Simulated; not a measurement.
Reaction (redistribution): `C[N](C)[Hf]([F])([Cl])[I]` + `[F][In]([F])[SeH]` → `C[N](C)[Hf]([F])([Cl])[SeH]` + `[F][In]([F])[I]`

Calculated with an electronic-structure code (gas phase, PBE0-D4/def2-TZVP geometries, no zero-point term in ΔE). CBS: MP2 limit from def2 TZ/QZ plus the TZ coupled-cluster correction, frozen cores. Functionals use def2-TZVPP. HSE06 is defined as in plane-wave codes. def2 core potentials past Kr. For Hf, I, In, Se outer-core shells are correlated without core-valence functions, which leaves a few kJ/mol of doubt a bond. Scalar relativity is left out up to krypton. One conformer a species, not always the lowest.

Question: Is it downhill or uphill in electronic energy at CCSD(T)/CBS, and by how much? (Estimate.)

Answer: The calculation gave: Uphill: ΔE = +0.24 eV.

Question: What do these levels give: HSE06-D4, ωB97M-V, PBE-QIDH, revPBE, HF/def2-SVP, CCSD(T)/def2-SVP? (An estimate is asked.)

Answer: Computed: HSE06-D4 0.25, ωB97M-V 0.26, PBE-QIDH 0.27, revPBE 0.24, HF/def2-SVP 0.21, CCSD(T)/def2-SVP 0.18 eV.

Largest T1 diagnostic among the species: 0.015.

At CCSD(T), def2-SVP lies −0.05 eV from the extrapolated value and def2-TZVPP +0.03 eV. Leaving LDA and LC-ωPBE aside and taking each functional with its dispersion term where it has one, the values, not all of them listed here, spread over 0.04 eV, from revPBE-D4 to PBE-QIDH.

Wall-clock times of runs on species here: PBE0-D4/def2-TZVP vibrational analysis (4 runs), 23 s to 4.3 min each. They ran on 2 to 4 threads of AMD EPYC 7R13 or Intel Xeon Platinum 8488C (where recorded), plus one NVIDIA H100 GPU for 2 of the runs. Some shared hosts and GPUs; development build.
